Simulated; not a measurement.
Species: Lr2+. Configuration: [Xe] 4f14 5d10 5f14 6s1.5 6p6 7s1 7p0.5 (fractional occupations, a model configuration). Calculated with a radial shooting solver on a logarithmic mesh with Libxc functionals: scalar-relativistic Kohn-Sham, PBE, spin-unpolarised, spherical densities, finite nucleus; Fermi nuclear charge, rms radius 5.95 fm (estimated from 0.836 A^(1/3) + 0.57 fm).

Unscreened Slater integrals over Kohn-Sham orbitals (cm^-1).

F0(7p,7p): 51190
F2(7p,7p): 28396
F0(7p,7s): 57168
G1(7p,7s): 31139
F0(7p,5f): 66108
F2(7p,5f): 10666
G2(7p,5f): 2813.5
G4(7p,5f): 2512.3
F0(7p,6p): 63951
F2(7p,6p): 16095
G0(7p,6p): 2896.2
G2(7p,6p): 4044.8
F0(7s,7s): 67825
F0(7s,5f): 85736
G3(7s,5f): 4650.9
F0(7s,6p): 81990
G1(7s,6p): 9631.3
F0(5f,5f): 205040
F2(5f,5f): 101850
F4(5f,5f): 66669
F6(5f,5f): 49035
F0(5f,6p): 154150
F2(5f,6p): 65132
G2(5f,6p): 39248
G4(5f,6p): 29415
F0(6p,6p): 133820
F2(6p,6p): 73240

Derived for the open shells (J is the average intra-shell exchange parameter used in DFT+U). 7p: J = F2/5 = 5679 cm^-1.

Time and hardware: the run behind this took 0.18 s of wall time on one thread (processor not recorded).
